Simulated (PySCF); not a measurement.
B(H)3(OMe2) (C2H9BO), SMILES B.COC (of its parts, which are bonded in the computed structure), neutral, multiplicity 1.

Geometry: r2SCAN-D4/def2-SVP. The structure was generated by enumeration; whether it is a known compound was not checked.

Method: TDA-CAM-B3LYP/def2-SVPD (PySCF).

Vertical excitations. The molecule is in vacuum. State labels are in the subgroup Cs.

```tsv
state	symmetry	energy (eV)	λ (nm)	f	main pairs
S1	A'	7.55	164	0.046	HOMO→LUMO 65 %, HOMO→LUMO+2 16 %, HOMO→LUMO+3 10 %
S2	A"	7.83	158	0.031	HOMO−1→LUMO 61 %, HOMO−1→LUMO+2 16 %, HOMO−1→LUMO+3 14 %
S3	A'	8.01	155	0.032	HOMO→LUMO+2 69 %, HOMO→LUMO 23 %
S4	A"	8.28	150	0.032	HOMO−1→LUMO+2 66 %, HOMO−1→LUMO 22 %
S5	A'	8.66	143	0.024	HOMO→LUMO+3 75 %, HOMO−2→LUMO 14 %
S6	A"	8.72	142	0.009	HOMO→LUMO+1 92 %
S7	A'	8.86	140	0.007	HOMO−2→LUMO 31 %, HOMO−2→LUMO+2 21 %, HOMO→LUMO+4 20 %, HOMO→LUMO+5 8 %
S8	A"	8.99	138	0.024	HOMO−1→LUMO+3 80 %, HOMO−1→LUMO 14 %
S9	A'	9.10	136	0.011	HOMO−1→LUMO+1 87 %
S10	A'	9.25	134	0.048	HOMO→LUMO+4 57 %, HOMO−2→LUMO 23 %
T1	A'	7.22	172	0	HOMO→LUMO 40 %, HOMO→LUMO+2 28 %, HOMO→LUMO+3 14 %, HOMO→LUMO+4 9 %
T2	A"	7.54	165	0	HOMO−1→LUMO 38 %, HOMO−1→LUMO+2 27 %, HOMO−1→LUMO+3 15 %
T3	A'	7.72	161	0	HOMO→LUMO+2 47 %, HOMO→LUMO 39 %
T4	A"	8.00	155	0	HOMO−1→LUMO+2 45 %, HOMO−1→LUMO 33 %
```
Triplets are in the Tamm–Dancoff approximation.
